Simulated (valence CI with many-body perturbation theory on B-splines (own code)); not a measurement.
**Level structure of Ac⁶⁶⁺**

Computed by relativistic CI+MBPT: five valence electrons over a frozen Dirac-Fock core [Ar], radial functions for each j: 7 s, 7 p, 8 d, 6 f, 4 g, 1 h, with the one-electron correlation potential Σ1, the two-electron term Σ2, the three-electron term Σ3, Breit, model QED; selected CI, second order for the rest, scaled by the run's own slope (own B-spline code, finite nucleus).

The last digits are not significant, and no measured levels were compared; by estimate large intervals hold to a few tenths of a per cent, small ones and those within an open d or f shell to about a per cent. Among the levels kept, up to 280 cm⁻¹ of a level comes from second order outside the variational space, and about a tenth of that is noise between levels of different J, which matters for small intervals. The list stops below the first excitations out of the core. Only levels of the ground parity were solved; by the run's estimate the other parity begins above the list, which can be wrong where configurations are misplaced.

Levels 1 to 10 of 10, with energies above the lowest level, (3d3/2^4 3d5/2) J=5/2. "Leading %" is the weight of the configuration and term that name the level; weights of strongly mixed levels are sums over their largest components and can fall short, so below about 35 % the name and the second component can differ from the true leading terms, or belong to a minority configuration. In the jj column 3d3/2^4 stands for four electrons in 3d with j = 3/2. Lifetimes count E1, E2, E3, M1 and M2 decay at the calculated energies, and are blank where another channel may lead or the interval is too uncertain; long ones can be off by a factor of two.

```tsv
No.	Configuration	Term	J	E (eV)	Leading %	Lifetime	g	Second component	Leading jj
1	3d5	2D	5/2	0.00	28		1.223	22 % 3d5 4P	3d3/2^4 3d5/2 (99 %)
2	3d5	6S	5/2	154.66	30	17.6 ns	1.309	24 % 3d5 4P	3d3/2^3 3d5/2^2 (99 %)
3	3d5	4G	7/2	168.19	30	41.5 ns	1.156	27 % 3d5 2F	3d3/2^3 3d5/2^2 (100 %)
4	3d5	2H	11/2	168.72	47		1.082	28 % 3d5 4G	3d3/2^3 3d5/2^2 (100 %)
5	3d5	4D	3/2	171.49	37	19.3 ns	1.106	26 % 3d5 4P	3d3/2^3 3d5/2^2 (100 %)
6	3d5	2G	9/2	177.01	37	81.5 μs	1.119	23 % 3d5 4F	3d3/2^3 3d5/2^2 (99 %)
7	3d5	2D	5/2	182.74	41	2.06 μs	1.115	22 % 3d5 2F	3d3/2^3 3d5/2^2 (99 %)
8	3d5	2F	7/2	187.82	39	636 ns	1.054	37 % 3d5 2G	3d3/2^3 3d5/2^2 (100 %)
9	3d5	2S	1/2	189.77	36	12.8 μs	1.709	33 % 3d5 4P	3d3/2^3 3d5/2^2 (98 %)
10	3d5	2D	3/2	212.97	67	364 ns	0.803	15 % 3d5 4F	3d3/2^3 3d5/2^2 (98 %)
```

The ionisation energy to 3d4 3P_0 of the next ion comes out as 7597.6 eV (NIST: 7600 ± 40 eV (theoretical)). All 10 levels together are meant to be complete up to 321.10 eV.

Cost: the calculation behind this took 30 s of wall time on one thread of Intel Xeon 6975P-C (Granite Rapids). The host was shared with other jobs, which can slow a run.
